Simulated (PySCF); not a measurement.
# Static response to an electric field

C9H10.
Numbering: `[CH2:1]=[CH:2]/[CH:3]=[CH:4]/[C:5](=[CH2:6])[C:7]#[C:8][CH3:9]` (hydrogens: H10, H11 on C1; H12 on C2; H13 on C3; H14 on C4; H15, H16 on C6; H17, H18, H19 on C9)

Cartesian coordinates in Å at the PBE0-D3(BJ)/def2-SVP level; atoms count from 1:
```
atom  x, y, z in Å
C1    -1.5812    3.1252   -0.6323
C2    -1.6731    1.8078   -0.8717
C3    -0.7579    0.8220   -0.3375
C4    -0.8535   -0.5009   -0.5809
C5     0.0529   -1.5216   -0.0566
C6    -0.1234   -2.8280   -0.3591
C7     1.1341   -1.1060    0.7888
C8     2.0421   -0.7341    1.5047
C9     3.1324   -0.3028    2.3616
H10   -0.7844    3.5302   -0.0008
H11   -2.2941    3.8360   -1.0562
H12   -2.4835    1.4333   -1.5090
H13    0.0571    1.1811    0.3016
H14   -1.6636   -0.8715   -1.2188
H15    0.5487   -3.5949    0.0290
H16   -0.9484   -3.1430   -1.0029
H17    3.7185   -1.1628    2.7213
H18    3.8184    0.3703    1.8233
H19    2.7546    0.2394    3.2429
```

Level: B3LYP/def2-SVPD (PySCF), static field, nuclei fixed, core orbitals frozen in the response. The polarisability tensor in these axes (au):

```
x   115.38 -14.34  32.66
y   -14.34 182.82   4.75
z    32.66   4.75  92.59
```

Problem. Diagonalise the tensor; give its mean and Δα, where Δα² is half the sum of the squared differences of the eigenvalues.

Solution. Principal values 68.09, 136.91 and 185.79 au; mean 130.26 au = 19.30 Å³ = 21.48 × 10⁻⁴⁰ C²·m²/J; Δα = 102.41 au (79 % of the mean).

Problem. What is the dipole moment, and where does it point?

Solution. (0.59, 0.22, 0.47) D, 0.79 D in size, pointing from the negative to the positive side. Measured along this direction, the outermost atoms are H12 at the negative end and H17, H19 and H18 at the positive end.

Problem. Find the Langevin capture rate constant for H3+ (3.023 u) meeting this molecule (118.078 u), k = 2.342 × 10⁻⁹ cm³/s × √(α in Å³ / reduced mass in u).

Solution. The reduced mass is 2.95 u, so k = 5.99 × 10⁻⁹ cm³/s. The formula leaves out the permanent dipole, which adds to the capture rate.

Problem. What depolarisation ratio follows for Rayleigh scattering of linearly polarised light, taking the static tensor?

Solution. ρ = 3Δα²/(45ᾱ² + 4Δα²) = 31464.3/(763584 + 41952.4) = 0.0391.

Problem. Give the eigenvalues of the traceless quadrupole moment Θ = ½Σq(3rr − r²1), origin at the centre of nuclear charge.

Solution. -11.14, -0.61, 11.74 D·Å. The values depend on the origin, since the dipole doesn't vanish. The electronic extent ⟨r²⟩ about the same centre is 1826 bohr², a root-mean-square distance of 2.83 Å for the 64 electrons.

Problem. Give the principal axes and the span of the nuclei along them.

Solution. Largest value along (-0.21, 0.98, -0.02), where the nuclei span 7.89 Å; middle along (0.78, 0.18, 0.60), 6.90 Å; least along (-0.59, -0.11, 0.80), 1.78 Å. The response follows the extents in order.

Geometry: PBE0-D3(BJ)/def2-SVP, one conformer, isolated molecule.

Run time: the TDDFT B3LYP/def2-SVPD run behind this (19 atoms in its input) needed 7.5 min of wall time on one thread of Arm Neoverse N1, with a peak memory of 1 GiB. The host was shared, so the time is rough.
